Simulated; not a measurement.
Species: Fr II. Configuration: [Rn].

Method: scalar-relativistic Kohn-Sham, LDA (Slater exchange, Perdew-Wang correlation), spin-unpolarised, spherical densities, point nucleus; computed with a radial shooting solver on a logarithmic mesh with Libxc functionals.

Energy parts (Ry):
total: -48491.8825
kinetic: 55861.7539
electron-nucleus: -121838.1362
Hartree: 18315.1702
exchange-correlation: -830.6703

Orbitals (lengths in bohr, moments of r in powers of bohr):
orbital  occ.  eigenvalue (Ry)       <r^4>
1s          2        -7448.980   2.621e-07
2s          2        -1363.112  0.00003688
2p          6        -1152.245  0.00003197
3s          2        -336.5103    0.001311
3p          6        -277.1172    0.001508
3d         10        -221.1781    0.001159
4s          2        -81.65163     0.02750
4p          6        -62.21677     0.03751
4d         10        -41.19836     0.04849
4f         14        -18.36544     0.06425
5s          2        -16.70655      0.5577
5p          6        -10.94698      0.9441
5d         10         -4.63576       2.348
6s          2         -2.50255       17.57
6p          6         -1.29411       49.26
7s          0         -0.44070       807.5
5f          0         -0.06743      110100

The highest occupied level is 6p at -17.607 eV. The density falls to 0.001 e/bohr^3 at r = 4.20 bohr. Summed over all electrons, <r^2> = 65.28 bohr^2, which gives a Langevin (diamagnetic) susceptibility term of -51.7 x 10^-6 cm^3/mol.

The run behind this took 0.26 s of wall time on one thread (processor not recorded).
